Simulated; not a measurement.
Fm+, configuration [Rn] 5f12 7s1 (the NIST ground configuration).

Calculated with a radial shooting solver on a logarithmic mesh with Libxc functionals: scalar-relativistic Kohn-Sham, LDA (Slater exchange, Perdew-Wang correlation), spin-unpolarised, spherical densities, point nucleus; hard spherical wall at 15 bohr.

Energy parts (hartree):
part                       energy
total                 -34716.6088
kinetic                42652.1874
electron-nucleus      -89575.7482
Hartree                12741.1610
exchange-correlation    -534.2089

Orbitals (lengths in bohr, moments of r in powers of bohr; r(90%) holds 90 % of the orbital's charge):
[
 {"orbital": "1s", "occ.": "2", "eigenvalue (hartree)": "-5251.355", "<r^4>": "1.230e-07", "r(90%)": "0.0224", "<r>": "0.01197", "<1/r>": "144.9"},
 {"orbital": "2s", "occ.": "2", "eigenvalue (hartree)": "-1014.896", "<r^4>": "0.00001613", "r(90%)": "0.0788", "<r>": "0.05023", "<1/r>": "34.14"},
 {"orbital": "2p", "occ.": "6", "eigenvalue (hartree)": "-813.8510", "<r^4>": "0.00001626", "r(90%)": "0.0789", "<r>": "0.04812", "<1/r>": "26.91"},
 {"orbital": "3s", "occ.": "2", "eigenvalue (hartree)": "-262.9890", "<r^4>": "0.0005683", "r(90%)": "0.191", "<r>": "0.1300", "<1/r>": "12.45"},
 {"orbital": "3p", "occ.": "6", "eigenvalue (hartree)": "-208.3194", "<r^4>": "0.0007317", "r(90%)": "0.204", "<r>": "0.1364", "<1/r>": "10.45"},
 {"orbital": "3d", "occ.": "10", "eigenvalue (hartree)": "-167.3218", "<r^4>": "0.0005722", "r(90%)": "0.193", "<r>": "0.1247", "<1/r>": "9.592"},
 {"orbital": "4s", "occ.": "2", "eigenvalue (hartree)": "-70.25256", "<r^4>": "0.01103", "r(90%)": "0.399", "<r>": "0.2792", "<1/r>": "5.453"},
 {"orbital": "4p", "occ.": "6", "eigenvalue (hartree)": "-52.48547", "<r^4>": "0.01615", "r(90%)": "0.440", "<r>": "0.3050", "<1/r>": "4.663"},
 {"orbital": "4d", "occ.": "10", "eigenvalue (hartree)": "-36.87872", "<r^4>": "0.01982", "r(90%)": "0.465", "<r>": "0.3151", "<1/r>": "4.207"},
 {"orbital": "4f", "occ.": "14", "eigenvalue (hartree)": "-21.08187", "<r^4>": "0.02010", "r(90%)": "0.467", "<r>": "0.3048", "<1/r>": "3.869"},
 {"orbital": "5s", "occ.": "2", "eigenvalue (hartree)": "-16.33124", "<r^4>": "0.1785", "r(90%)": "0.797", "<r>": "0.5656", "<1/r>": "2.528"},
 {"orbital": "5p", "occ.": "6", "eigenvalue (hartree)": "-10.61905", "<r^4>": "0.3065", "r(90%)": "0.913", "<r>": "0.6431", "<1/r>": "2.139"},
 {"orbital": "5d", "occ.": "10", "eigenvalue (hartree)": "-5.26988", "<r^4>": "0.5930", "r(90%)": "1.08", "<r>": "0.7433", "<1/r>": "1.795"},
 {"orbital": "5f", "occ.": "12", "eigenvalue (hartree)": "-0.44257", "<r^4>": "5.927", "r(90%)": "1.81", "<r>": "1.118", "<1/r>": "1.210"},
 {"orbital": "6s", "occ.": "2", "eigenvalue (hartree)": "-2.47385", "<r^4>": "4.431", "r(90%)": "1.78", "<r>": "1.250", "<1/r>": "1.064"},
 {"orbital": "6p", "occ.": "6", "eigenvalue (hartree)": "-1.17825", "<r^4>": "13.10", "r(90%)": "2.34", "<r>": "1.606", "<1/r>": "0.8050"},
 {"orbital": "6d", "occ.": "0", "eigenvalue (hartree)": "-0.23980", "<r^4>": "215.3", "r(90%)": "4.75", "<r>": "2.998", "<1/r>": "0.4278"},
 {"orbital": "6f", "occ.": "0", "eigenvalue (hartree)": "-0.02376", "<r^4>": "6957", "r(90%)": "11.4", "<r>": "8.246", "<1/r>": "0.1359"},
 {"orbital": "7s", "occ.": "1", "eigenvalue (hartree)": "-0.36328", "<r^4>": "267.9", "r(90%)": "5.00", "<r>": "3.448", "<1/r>": "0.3610"},
 {"orbital": "7p", "occ.": "0", "eigenvalue (hartree)": "-0.19332", "<r^4>": "1024", "r(90%)": "7.01", "<r>": "4.829", "<1/r>": "0.2552"}
]

The highest occupied level is 7s at -9.885 eV. The pressure on the wall is 0.00000118 GPa. Summed over all electrons, <r^2> = 66.73 bohr^2, which gives a Langevin (diamagnetic) susceptibility term of -52.8 x 10^-6 cm^3/mol. The density falls to 0.001 e/bohr^3 at r = 4.33 bohr.

Run time: the calculation behind this took 0.31 s (wall time) on one thread (processor not recorded).
